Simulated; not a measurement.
# Ligand exchange: C2H5BrSi + C2HF5 → C2H6Si + C2BrF5

Species: C2H5BrSi `C=C[SiH2]Br`, singlet; C2HF5 (pentafluoroethane) `FC(F)C(F)(F)F`, singlet; C2H6Si (vinylsilane) `C=C[SiH3]`, singlet; C2BrF5 (bromopentafluoroethane) `FC(F)(F)C(F)(F)Br`, singlet. The partners trade Br for H: Si–Br and C–H bonds give way to Si–H and C–Br.

Shapes, held fixed at every level: PBE0-D4/def2-TZVP. Flexible molecules stand in one conformer, not always the lowest. Programs: an electronic-structure code. The zero-point and thermal change to 298 K, harmonic and unscaled (PBE0-D4/def2-TZVP), is -11.9 kJ/mol.

```json
{"level": "HF/def2-SVP", "kind": "Hartree–Fock", "ΔH(298 K) (kJ/mol)": "+182.7", "less CCSD(T)/def2-TZVPP": "+28.2", "core time (sum over the molecules)": "–"}
{"level": "SPW92/def2-TZVPP", "kind": "LDA", "ΔH(298 K) (kJ/mol)": "+136.0", "less CCSD(T)/def2-TZVPP": "-18.5", "core time (sum over the molecules)": "17 s"}
{"level": "r2SCAN-D4/def2-TZVPP", "kind": "meta-GGA", "ΔH(298 K) (kJ/mol)": "+149.3", "less CCSD(T)/def2-TZVPP": "-5.2", "core time (sum over the molecules)": "66 s"}
{"level": "BHLYP-D4/def2-TZVPP", "kind": "global hybrid", "ΔH(298 K) (kJ/mol)": "+166.4", "less CCSD(T)/def2-TZVPP": "+11.9", "core time (sum over the molecules)": "45 s"}
{"level": "wB97M-V/def2-TZVPP", "kind": "range-separated hybrid", "ΔH(298 K) (kJ/mol)": "+154.0", "less CCSD(T)/def2-TZVPP": "-0.5", "core time (sum over the molecules)": "2.6 min"}
{"level": "CCSD/def2-SVP", "kind": "coupled cluster or CI", "ΔH(298 K) (kJ/mol)": "+155.0", "less CCSD(T)/def2-TZVPP": "+0.5", "core time (sum over the molecules)": "–"}
{"level": "CCSD(T)/def2-TZVPP", "kind": "coupled cluster or CI", "ΔH(298 K) (kJ/mol)": "+154.5", "less CCSD(T)/def2-TZVPP": "0.0", "core time (sum over the molecules)": "29 min"}
```

The highest level, CCSD(T)/def2-TZVPP, gives ΔH(298 K) = +154.5 kJ/mol; the levels span +136.0 to +182.7. The column of differences is taken from that level and isn't an error. No measured value is set beside it here. Relativity is left out for Br unless named. Correlated rows may include outer-core shells of Br, which these sets cover unevenly. Core time is wall time times threads, on shared x86 and Arm servers, and rough.

Cost: 28 timed runs behind this (inputs of 8 to 9 atoms) needed 0.95 s to 4.1 min of wall time each (median 6.8 s), on 2 to 4 threads of various AMD EPYC, Arm Neoverse and Intel Xeon processors (where recorded), plus one NVIDIA H100 GPU for 3 of the runs. For example: BHLYP-D4/def2-TZVPP single point (4 runs), 1.7 to 7 s each on 2 to 4 threads; PBE0-D4/def2-TZVP vibrational analysis (4 runs), 65 s to 2 min each on 2 to 4 threads, plus one NVIDIA H100 GPU for one of the runs. The times give a sense of scale, and aren't a controlled comparison. Some hosts and some GPUs were shared, and the program was a development build.
